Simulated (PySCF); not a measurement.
Isomers of C5H13NOSi, mass 131.077 u with the commonest isotopes. Computed with PBE0/pcSseg-1 in PySCF (dipole) on a GFN2-xTB geometry, gas phase. One conformer each, none proved a minimum here; rigid rotors.

Question: Order these by dipole moment, largest first.
A. `[CH3:1][CH:2]([CH3:3])[C@@H:4]([SiH3:5])[C:6]([NH2:7])=[O:8]` with C1–C2–C4–Si5 55°, C2–C4–C6–N7 138°, C4–C6–N7–H 177° and -2°
B. `[CH3:1][CH2:2][N:3]([CH2:4][SiH3:5])[C:6]([CH3:7])=[O:8]` with C1–C2–N3–C4 -85°, C2–N3–C4–Si5 -101°, C2–N3–C6–C7 -4°
C. `[CH3:1]/[CH:2]=[CH:3]/[Si@H:4]([NH:5][CH3:6])[O:7][CH3:8]` with C2–C3–Si4–N5 129°, C3–Si4–N5–C6 61°, C3–Si4–O7–C8 -177°
D. `[CH3:1][CH2:2][C@@H:3]1[CH2:4][CH2:5][O:6][Si@@H:7]1[NH2:8]` with C1–C2–C3–C4 -172°, O6–Si7–N8–H 30° and 163°, C2–C3–C4–C5 -85°, C3–C4–C5–O6 -37°, C4–C5–O6–Si7 17°, C5–O6–Si7–N8 125°
E. `[CH3:1][CH2:2]/[CH:3]=[CH:4]\[CH2:5][O:6][SiH2:7][NH2:8]` with C1–C2–C3–C4 86°, C3–C4–C5–O6 149°, C4–C5–O6–Si7 -74°, C5–O6–Si7–N8 -56°, O6–Si7–N8–H 177° and -47°
F. `[CH3:1][SiH2:2][NH:3][CH2:4][CH:5]1[CH2:6][O:7][CH2:8]1` with C1–Si2–N3–C4 -175°, Si2–N3–C4–C5 -88°, N3–C4–C5–C6 176°

Answer: B (3.88 D), A (3.38 D), F (2.54 D), E (1.68 D), C (1.00 D), D (0.87 D).

Question: Order these by rotational constant A, largest first.
A. `[CH3:1]/[CH:2]=[CH:3]/[Si@H:4]([NH:5][CH3:6])[O:7][CH3:8]` with C2–C3–Si4–N5 129°, C3–Si4–N5–C6 61°, C3–Si4–O7–C8 -177°
B. `[CH3:1][SiH2:2][NH:3][CH2:4][CH:5]1[CH2:6][O:7][CH2:8]1` with C1–Si2–N3–C4 -175°, Si2–N3–C4–C5 -88°, N3–C4–C5–C6 176°
C. `[CH3:1][CH2:2][C@@H:3]1[CH2:4][CH2:5][O:6][Si@@H:7]1[NH2:8]` with C1–C2–C3–C4 -172°, O6–Si7–N8–H 30° and 163°, C2–C3–C4–C5 -85°, C3–C4–C5–O6 -37°, C4–C5–O6–Si7 17°, C5–O6–Si7–N8 125°
D. `[CH3:1][CH:2]([CH3:3])[C@@H:4]([SiH3:5])[C:6]([NH2:7])=[O:8]` with C1–C2–C4–Si5 55°, C2–C4–C6–N7 138°, C4–C6–N7–H 177° and -2°
E. `[CH3:1][CH2:2]/[CH:3]=[CH:4]\[CH2:5][O:6][SiH2:7][NH2:8]` with C1–C2–C3–C4 86°, C3–C4–C5–O6 149°, C4–C5–O6–Si7 -74°, C5–O6–Si7–N8 -56°, O6–Si7–N8–H 177° and -47°
F. `[CH3:1][O:2][CH2:3][C@@H:4]1[CH2:5][NH:6][SiH2:7][CH2:8]1` with C1–O2–C3–C4 179°, O2–C3–C4–C5 60°, C3–C4–C5–N6 -167°, C4–C5–N6–Si7 31°, C5–N6–Si7–C8 -9°, N6–Si7–C8–C4 -16°
G. `[CH3:1][CH2:2][N:3]([CH2:4][SiH3:5])[C:6]([CH3:7])=[O:8]` with C1–C2–N3–C4 -85°, C2–N3–C4–Si5 -101°, C2–N3–C6–C7 -4°

Answer: B (4621 MHz), F (3970 MHz), E (3450 MHz), C (2151 MHz), G (2035 MHz), A (1942 MHz), D (1836 MHz).

Question: Order these by radius of gyration √(Σ m r²/M), largest first.
A. `[CH3:1][CH2:2]/[CH:3]=[CH:4]\[CH2:5][O:6][SiH2:7][NH2:8]` with C1–C2–C3–C4 86°, C3–C4–C5–O6 149°, C4–C5–O6–Si7 -74°, C5–O6–Si7–N8 -56°, O6–Si7–N8–H 177° and -47°
B. `[CH3:1]/[CH:2]=[CH:3]/[Si@H:4]([NH:5][CH3:6])[O:7][CH3:8]` with C2–C3–Si4–N5 129°, C3–Si4–N5–C6 61°, C3–Si4–O7–C8 -177°
C. `[CH3:1][CH2:2][C@@H:3]1[CH2:4][CH2:5][O:6][Si@@H:7]1[NH2:8]` with C1–C2–C3–C4 -172°, O6–Si7–N8–H 30° and 163°, C2–C3–C4–C5 -85°, C3–C4–C5–O6 -37°, C4–C5–O6–Si7 17°, C5–O6–Si7–N8 125°
D. `[CH3:1][SiH2:2][NH:3][CH2:4][CH:5]1[CH2:6][O:7][CH2:8]1` with C1–Si2–N3–C4 -175°, Si2–N3–C4–C5 -88°, N3–C4–C5–C6 176°
E. `[CH3:1][CH2:2][N:3]([CH2:4][SiH3:5])[C:6]([CH3:7])=[O:8]` with C1–C2–N3–C4 -85°, C2–N3–C4–Si5 -101°, C2–N3–C6–C7 -4°
F. `[CH3:1][O:2][CH2:3][C@@H:4]1[CH2:5][NH:6][SiH2:7][CH2:8]1` with C1–O2–C3–C4 179°, O2–C3–C4–C5 60°, C3–C4–C5–N6 -167°, C4–C5–N6–Si7 31°, C5–N6–Si7–C8 -9°, N6–Si7–C8–C4 -16°
G. `[CH3:1][CH:2]([CH3:3])[C@@H:4]([SiH3:5])[C:6]([NH2:7])=[O:8]` with C1–C2–C4–Si5 55°, C2–C4–C6–N7 138°, C4–C6–N7–H 177° and -2°

Answer: A (2.487 Å), D (2.428 Å), B (2.343 Å), F (2.231 Å), E (2.140 Å), G (2.071 Å), C (1.955 Å).

```csv
SMILES,point group,Ia (u·Å²),Ib (u·Å²),Ic (u·Å²),κ,μa (D),μb (D),μc (D)
CC(C)[C@@H]([SiH3])C(N)=O,C1,275.21,339.75,509.42,0.17,0.08,0.19,3.37
CC/C=C\CO[SiH2]N,C1,146.48,718.03,756.96,-0.97,0.22,1.66,0.17
CC[C@@H]1CCO[Si@@H]1N,C1,234.95,307.58,459.65,0.03,0.77,0.20,0.34
CCN(C[SiH3])C(C)=O,C1,248.30,392.68,559.66,-0.32,2.21,3.00,1.11
COC[C@@H]1CN[SiH2]C1,C1,127.31,568.08,609.32,-0.96,1.60,0.55,0.42
C[SiH2]NCC1COC1,C1,109.37,689.36,746.64,-0.97,1.33,1.66,1.40
C/C=C/[Si@H](NC)OC,C1,260.30,480.60,698.61,-0.46,0.37,0.31,0.88
```

Time and hardware: 7 timed runs behind this (PBE0/pcSseg-1 NMR shielding; inputs of 21 atoms) took 29 s to 1.7 min of wall time each (median 69 s), on one thread of various Arm Neoverse and Intel Xeon processors. The hosts were shared with other jobs.
